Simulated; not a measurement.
Results of a calculation; reference values are marked as such.
How relativity changes the ionisation of neutral berkelium ([Rn] 5f9 7s2) to Bk+ ([Rn] 5f9 7s1). Spin-unpolarised spherical Kohn-Sham, PBEsol, point nucleus unless stated (finite: rms radius 5.8153 fm), a radial shooting solver on a logarithmic mesh with Libxc functionals. A level marked "c x" has the speed of light scaled by that factor and shares open shells by 2j + 1; other Dirac levels either fill j = l - 1/2 first or share by 2j + 1.

| level | E(Bk) (hartree) | E(Bk+) (hartree) | IE (eV) | HOMO | <r> HOMO (bohr) |
|---|---|---|---|---|---|
| non-rel. | -29099.0305 | -29098.8298 | 5.462 | 7s | 4.701 |
| scalar-rel. | -32069.8755 | -32069.6349 | 6.549 | 5f | 1.250 |
| scalar-rel., finite nucleus | -32040.5835 | -32040.3433 | 6.536 | 5f | 1.250 |
| Dirac, 2j+1 shares | -32221.4456 | -32221.2041 | 6.572 | 5f7/2 | 1.285 |
| Dirac, low j first | -32221.5596 | -32221.3186 | 6.558 | 5f7/2 | 1.294 |
| Dirac, 2j+1 shares, finite nucleus | -32191.4465 | -32191.2054 | 6.560 | 5f7/2 | 1.284 |
| Dirac, c x 1.5 | -30258.1962 | -30257.9831 | 5.798 | 7s1/2 | 4.429 |
| Dirac, c x 2 | -29718.3808 | -29718.1738 | 5.633 | 7s1/2 | 4.557 |
| Dirac, c x 100 | -29099.2638 | -29099.0631 | 5.462 | 7s1/2 | 4.701 |

NIST Atomic Spectra Database: 6.198 eV (measured). The relativistic part of the total energy of Bk is -3092 hartree (Dirac, 2j+1 shares, finite nucleus), 11 % of the non-relativistic value. Spin polarisation and multiplet splitting of open shells are left out at every level.

Beside tabulated values, note that relativity, absent from the non-relativistic runs, is large for the heavy elements, and spin-unpolarised runs miss the spin-polarisation part of the exchange energy of open shells, and scalar-relativistic runs lack spin-orbit coupling.

Run times: 18 timed runs behind this needed 0.19 to 0.33 s of wall time each (median 0.29 s), on one thread of Arm Neoverse N1. The hosts were shared with other jobs.
